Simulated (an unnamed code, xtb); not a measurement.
**Two isomers of C5H10Si**

Structure a: `C=C(C)/C=C/[SiH3]`, a singlet. Structure b: `C=C/C=C(\C)[SiH3]`, a singlet. Both are isolated molecules in the gas phase, relaxed with B3LYP-D3(BJ)/def2-SVP; the shapes shown needn't be the lowest conformers.

a (Å):

```xyz
16

C    -1.4081   -1.3974   -0.4843
C    -0.3054   -0.6933   -0.1619
C     1.0791   -1.1922   -0.4816
C    -0.4502    0.5990    0.5211
C     0.5519    1.4170    0.9074
Si    0.2777    3.0478    1.7733
H    -1.3443   -2.3629   -0.9927
H    -2.4080   -1.0236   -0.2464
H     1.6820   -1.3022    0.4352
H     1.0454   -2.1659   -0.9897
H     1.6156   -0.4819   -1.1325
H    -1.4874    0.8969    0.7208
H     1.5844    1.1081    0.7021
H     0.9397    3.0646    3.1134
H    -1.1873    3.2700    1.9507
H     0.8511    4.1803    0.9841
```

b (Å):

```json
{"atom": "C", "x (Å)": "-2.5518", "y (Å)": "-1.0977", "z (Å)": "0.7200"}
{"atom": "C", "x (Å)": "-1.3957", "y (Å)": "-0.6671", "z (Å)": "0.1864"}
{"atom": "C", "x (Å)": "-0.5244", "y (Å)": "0.3037", "z (Å)": "0.8354"}
{"atom": "C", "x (Å)": "0.6526", "y (Å)": "0.7934", "z (Å)": "0.3718"}
{"atom": "C", "x (Å)": "1.2803", "y (Å)": "0.4002", "z (Å)": "-0.9430"}
{"atom": "Si", "x (Å)": "1.5885", "y (Å)": "2.0486", "z (Å)": "1.4117"}
{"atom": "H", "x (Å)": "-2.9014", "y (Å)": "-0.7303", "z (Å)": "1.6902"}
{"atom": "H", "x (Å)": "-3.1833", "y (Å)": "-1.8271", "z (Å)": "0.2073"}
{"atom": "H", "x (Å)": "-1.0871", "y (Å)": "-1.0621", "z (Å)": "-0.7863"}
{"atom": "H", "x (Å)": "-0.8886", "y (Å)": "0.6609", "z (Å)": "1.8068"}
{"atom": "H", "x (Å)": "2.2895", "y (Å)": "-0.0190", "z (Å)": "-0.7852"}
{"atom": "H", "x (Å)": "1.4128", "y (Å)": "1.2831", "z (Å)": "-1.5929"}
{"atom": "H", "x (Å)": "0.6959", "y (Å)": "-0.3417", "z (Å)": "-1.5048"}
{"atom": "H", "x (Å)": "0.8409", "y (Å)": "2.3265", "z (Å)": "2.6716"}
{"atom": "H", "x (Å)": "1.7740", "y (Å)": "3.3249", "z (Å)": "0.6546"}
{"atom": "H", "x (Å)": "2.9537", "y (Å)": "1.5392", "z (Å)": "1.7480"}
```

Runs give these differences E(b) − E(a): GFN2-xTB +5.5 kJ/mol; HF/STO-3G +11.0 kJ/mol (at GFN2-xTB geometries); r2SCAN-D4/def2-SVP +9.6 kJ/mol (at GFN2-xTB geometries).

Q: Estimate E(b) − E(a) at the level CCSD(T)/def2-SVP + ΔMP2/def2-TZVPP.

A: Calculated at CCSD(T)/def2-SVP + ΔMP2/def2-TZVPP: E(b) − E(a) = +11.8 kJ/mol, so structure a lies lower.

The same difference at several levels:

| level | geometry | E(b) − E(a) (kJ/mol) | departure from the last row (kJ/mol) | job, with rough time for the two |
| --- | --- | --- | --- | --- |
| GFN2-xTB | GFN2-xTB | +5.5 | −6.3 | optimisation |
| HF/STO-3G | GFN2-xTB | +11.0 | −0.8 | single point, 0.36 s |
| r2SCAN-D4/def2-SVP | GFN2-xTB | +9.6 | −2.2 | single point, 3 s |
| B3LYP-D3(BJ)/def2-SVP | B3LYP-D3(BJ)/def2-SVP | +8.5 | −3.3 | optimisation, 34 s |
| HF/def2-SVP | B3LYP-D3(BJ)/def2-SVP | +12.8 | +1.0 | part of the CCSD(T) run |
| MP2/def2-SVP | B3LYP-D3(BJ)/def2-SVP | +10.7 | −1.1 | part of the CCSD(T) run |
| CCSD(T)/def2-SVP | B3LYP-D3(BJ)/def2-SVP | +10.8 | −1.0 | single point |
| CCSD(T)/def2-SVP + ΔMP2/def2-TZVPP | B3LYP-D3(BJ)/def2-SVP | +11.8 |  | single point, 40 s |

As drawn, both hold the same kinds of bond in the same numbers.

None of the levels shown reverses the order. The largest departure from CCSD(T)/def2-SVP + ΔMP2/def2-TZVPP is that of GFN2-xTB, 6.3 kJ/mol. A small imaginary or near-zero mode remains, so no thermal terms are given. The last row adds to CCSD(T) the change of the MP2 difference between the two basis sets, here +1.0 kJ/mol.

The correlated steps freeze 10 core orbitals. Codes used: unnamed code, xtb 6.7.1; the last row on 2 threads of Intel(R) Xeon(R) 6975P-C (Granite Rapids) on a shared host.
